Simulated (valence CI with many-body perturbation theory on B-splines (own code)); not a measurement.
The numbers below are computed, except where a source is named.
**Md29+: what the settings do**

Level of theory: configuration interaction combined with many-body perturbation theory (CI+MBPT): four valence electrons over a frozen Dirac-Fock core [Xe] 4f14, radial functions for each j: 6 s, 6 p, 5 d, 5 f, 1 g, with the one-electron correlation potential Σ1, the two-electron term Σ2, the three-electron term Σ3, Breit, model QED; selected CI, second order for the rest, scaled by the run's own slope (own B-spline code, finite nucleus).

The last digits are not significant, and no measured levels were compared; by estimate large intervals hold to a few tenths of a per cent, small ones and those within an open d or f shell to about a per cent. Only levels of the ground parity were solved; by the run's estimate the other parity begins above the list, which can be wrong where configurations are misplaced.

The reference run has the lowest level (5d3/2^4) J=0 and an ionisation energy of 886.270 eV. Its largest variational space holds 8602 state functions.

Levels are named by their leading jj configuration (3d3/2^4 stands for four electrons in 3d with j = 3/2), which in mixed levels can hold well under half, so a name can repeat and another be missing. Letters in brackets count levels of one name in rising energy.

| Level | Reference (cm⁻¹) | Shift (cm⁻¹) |
| --- | --- | --- |
| (5d3/2^3 5d5/2) J=1 | 142793 | -203 |
| (5d3/2^3 5d5/2) J=4 | 171164 | +3.1 |
| (5d3/2^3 5d5/2) J=2 | 175229 | -27 |
| (5d3/2^3 5d5/2) J=3 | 182159 | +25 |
| (5d3/2^2 5d5/2^2) J=0 [a] | 305561 | -216 |
| (5d3/2^2 5d5/2^2) J=2 [a] | 305895 | -184 |
| (5d3/2^2 5d5/2^2) J=4 [a] | 313487 | -189 |
| (5d3/2^2 5d5/2^2) J=3 [a] | 315501 | -195 |
| (5d3/2^2 5d5/2^2) J=5 | 326300 | -92 |
| (5d3/2^2 5d5/2^2) J=1 | 334185 | -45 |
| (5d3/2^2 5d5/2^2) J=6 | 334772 | -43 |
| (5d3/2^2 5d5/2^2) J=3 [b] | 341570 | +21 |

The ionisation energy moves by -0.049 eV.

Problem. Which of these changes was made?
A. QED terms on → off
B. natural orbitals for correlation on → off; selection threshold (hartree) 2e-08 → 1e-06
C. correlating orbitals by l 3 3 3 3 1 → 0 0 0 0 0
D. Breit term on → off; QED terms on → off

Solution. B. natural orbitals for correlation on → off; selection threshold (hartree) 2e-08 → 1e-06.

Cost: 5 timed runs behind this took 33 to 51 s of wall time each (median 50 s), on one thread of Arm Neoverse V2. The hosts were shared with other jobs.
